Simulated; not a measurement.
Calculated with an electronic-structure code (gas phase, PBE0-D4/def2-TZVP geometries, no zero-point term in ΔE). CCSD(T)/CBS is the MP2 limit (def2-TZVPP, def2-QZVPP) plus CCSD(T) − MP2 in def2-TZVPP, frozen cores. This one scheme is used for every species, atoms too. Functionals use def2-TZVPP. B3LYP here is the variant with VWN-RPA as its local correlation; programs differ in this. No spin–orbit coupling; open shells (•) take unrestricted orbitals. Spin–orbit coupling would lower the free atoms: a little for C, Cl, O; strongly for In. Elements past krypton have def2 core potentials. For In outer-core shells are correlated without core-valence functions, so the limit isn't a true one: a few kJ/mol of doubt a bond, and 10 to 20 or more in all where bonds break to atoms. Each species was taken in one conformer, which may not be the lowest.

Consider the atomization: `C[N](C)[In]([OH])[Cl]` → 2 C• + Cl• + 7 H• + In• + N• + O•.

`C[N](C)[In]([OH])[Cl]`:

Z-matrix (Å, degrees):
```
C
N 1 1.441
H 1 1.092 2 111.3
H 1 1.100 2 111.4 3 120.2
H 1 1.100 2 111.4 3 -120.1
C 2 1.440 1 114.0 3 180.0
In 2 1.984 1 122.8 3 -0.4
H 6 1.092 2 111.2 1 -180.0
H 6 1.100 2 111.4 1 -59.9
H 6 1.100 2 111.5 1 59.9
O 7 1.971 2 122.2 1 0.4
Cl 7 2.325 2 119.7 1 -179.8
H 11 0.960 7 111.8 2 180.0
```

| level | ΔE (kJ/mol) | difference from CCSD(T)/CBS |
| --- | --- | --- |
| PBE-D4 | 4617.2 | 69.5 |
| r2SCAN-D4 | 4523.4 | -24.3 |
| PBE | 4588.4 | 40.7 |
| r2SCAN | 4516.0 | -31.7 |
| B3LYP | 4456.3 | -91.4 |
| MP2/def2-TZVPP | 4486.7 | -61.0 |
| SCS-MP2/def2-TZVPP | 4459.2 | -88.5 |
| HF/def2-QZVPP | 3169.0 | -1378.7 |
| MP2/CBS(def2) | 4626.3 | 78.6 |
| CCSD/CBS(def2) | 4468.8 | -78.9 |
| CCSD(T)/CBS | 4547.7 | 0 |

Largest T1 diagnostic among the species: 0.015.

In def2-TZVPP, CCSD(T) changes the Hartree–Fock value by +1247.9 kJ/mol (the triples alone add +78.9 kJ/mol) and MP2 changes it by +1326.6 kJ/mol; breaking electron pairs costs correlation energy, which Hartree–Fock lacks. From PBE to PBE0 (25 % exact exchange), in def2-TZVPP and without D4, ΔE moves by −91.8 kJ/mol: exact exchange takes away binding that semilocal exchange gives to molecules.

For atomizations the MP2-based limit and the directly extrapolated one differ by several kJ/mol either way, and by 10 to 25 for some Ge, Se and Sn compounds, so smaller differences from it don't rank the levels.

Wall times of runs on species here (13 atoms): PBE0-D4/def2-TZVPP single point, 1.7 s; PBE-D4/def2-TZVPP single point, 2.3 s; r2SCAN-D4/def2-TZVPP single point, 2.4 s; MP2/def2-QZVPP single point, 4.3 s; CCSD(T)/def2-TZVPP single point, 5 s; PBE0-D4/def2-TZVP relaxation, 33 s. They ran on one NVIDIA H100 GPU, with 2 threads of AMD EPYC 7R13. The hosts and some GPUs were shared with other jobs. The program was a development build.
